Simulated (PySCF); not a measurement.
Bonds: W1-C2, W1-C10, W1-C12, W1-C14, W1-C16, W1-C18, C2-C3, C2-N4, C10-O11, C12-O13, C14-O15, C16-O17, C18-O19. C3 carries H5, H6, H7; N4 carries H8, H9.

- σ from GIAO-KT2/pcSseg-1 (def2-TZVP on W)
- PBE0-D3(BJ)/def2-SVP structure
- code: PySCF
- averaged over atoms made equivalent by symmetry, fast rotation or ring inversion, scalar relativity only through the core potential, one computed conformer, in vacuum

References, each an isolated molecule treated in the same way: ¹³C (σ = 183.22 ppm), ¹H (σ = 31.18 ppm) vs TMS; NH3 for ¹⁵N (σ = 264.30 ppm); ¹⁷O (σ = 330.66 ppm) vs H2O.

```json
{"atoms": "O11", "nucleus": "¹⁷O", "count": "1", "δ (ppm)": "419.0"}
{"atoms": "C12/C14/C16/C18", "nucleus": "¹³C", "count": "4", "δ (ppm)": "192.7"}
{"atoms": "H8/H9", "nucleus": "¹H", "count": "2", "δ (ppm)": "7.22"}
{"atoms": "N4", "nucleus": "¹⁵N", "count": "1", "δ (ppm)": "?"}
{"atoms": "C2", "nucleus": "¹³C", "count": "1", "δ (ppm)": "254.4"}
{"atoms": "H5/H6/H7", "nucleus": "¹H", "count": "3", "δ (ppm)": "?"}
{"atoms": "O13/O15/O17/O19", "nucleus": "¹⁷O", "count": "4", "δ (ppm)": "388.1"}
{"atoms": "C10", "nucleus": "¹³C", "count": "1", "δ (ppm)": "200.1"}
{"atoms": "C3", "nucleus": "¹³C", "count": "1", "δ (ppm)": "?"}
```

Problem. Estimate the values marked ?.

Solution. 
- C3: 44.4 ppm, carbon bonded to C, 3 H
- H5/H6/H7: 2.72 ppm, hydrogen on a carbon bonded to C
- N4: 188.4 ppm, nitrogen bonded to C, 2 H

W is described by an effective core potential, so it has no shielding of its own here; spin–orbit effects on the atoms bonded to it, which can be large, are absent, and the values of these neighbours are rough. OH/NH shifts are gas-phase values; hydrogen bonding in solution moves them, usually downfield. Shifts are as computed, not scaled to solution data. Of 1328 compounds with measured shifts, 309 miss one by over three times the rms of a fit or turn the order of signals round; such compounds aren't used in these exercises. Signals without a measured value on file couldn't be tested in this way. The averaged H atoms aren't alike in the static structure (σ from 28 to 30 ppm); the average presumes fast exchange among these sites. Unscaled 17O shifts of doubly bonded oxygen tend to come out too high, by tens of ppm or more. Experimental scales use liquid or dissolved standards, which lie at an offset from isolated NH3 (liquid NH3: subtract about 20 ppm) and H2O (liquid H2O: subtract about 36 ppm). Unscaled 15N shifts of sp2 nitrogen often come out too high even then, by a few to some tens of ppm.

Time and hardware: the KT2/pcSseg-1 W:def2-TZVP NMR shielding run behind this (19 atoms in its input) took 47 s (wall time) on 2 threads of Intel Xeon 6975P-C, with a peak memory of 2.2 GiB. The host was shared with other jobs, which can slow a run.
